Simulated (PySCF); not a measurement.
Geometry (Å), atoms numbered from 1 in this order:
```xyz
16

C    -1.1705   -2.6489   -0.1626
N    -1.6155   -1.5859    0.3122
Si   -0.9316   -0.0058    0.4735
Cl   -1.1695    0.4190    2.4494
C     0.8326    0.2438   -0.0030
C     1.9980    0.3399   -0.2933
C     3.3913    0.4815   -0.6451
N    -1.8433    0.9851   -0.6146
C    -2.6689    1.8943   -0.3949
H    -1.7966   -3.5372   -0.1402
H    -0.1797   -2.7665   -0.6099
H     4.0074    0.4107    0.2510
H     3.5588    1.4501   -1.1155
H     3.6836   -0.3054   -1.3400
H    -2.9838    2.2240    0.6000
H    -3.1202    2.4101   -1.2386
```

Theory: structure optimised with GFN2-xTB, NMR shieldings at PBE0/pcSseg-1/GIAO, in PySCF (in vacuum, fast rotation and ring inversion assumed for equivalent nuclei, relativity neglected, a single conformation).

List the cross peaks expected in HSQC, COSY and HMBC spectra.

Results:



HSQC (one-bond C–H):
```tsv
δH	δC
8.78 (H11/H15)	174.4 (C1/C9)
8.62 (H10/H16)	174.4 (C1/C9)
2.09 (H12/H13/H14)	5.6 (C7)
```

COSY cross peaks (H two or three bonds apart, from the bond graph; peaks can be absent where the dihedral angle is near 90°):
```tsv
δH	δH
8.78 (H11/H15)	8.62 (H10/H16)
```

HMBC (two and three bonds, from the bond graph):
```tsv
δH	δC
2.09 (H12/H13/H14)	113.0 (C6), 81.9 (C5)
```

Scale: ¹H (σref 31.72) and ¹³C (σref 186.93) against TMS (reference shieldings calculated alike).

Shifts are as computed. Against solution values, carbons near 30 ppm lie about +3 ppm off and those near 130 ppm about +5 ppm. Of 1309 compounds with measured shifts, 239 miss one by over three times the rms of a fit or turn the order of signals round; such compounds aren't used in these exercises.

Cost: the PBE0/pcSseg-1 NMR shielding run behind this (16 atoms in its input) took 67 s on one thread of Arm Neoverse N1, with a peak memory of 0.9 GiB. The host was shared with other jobs.
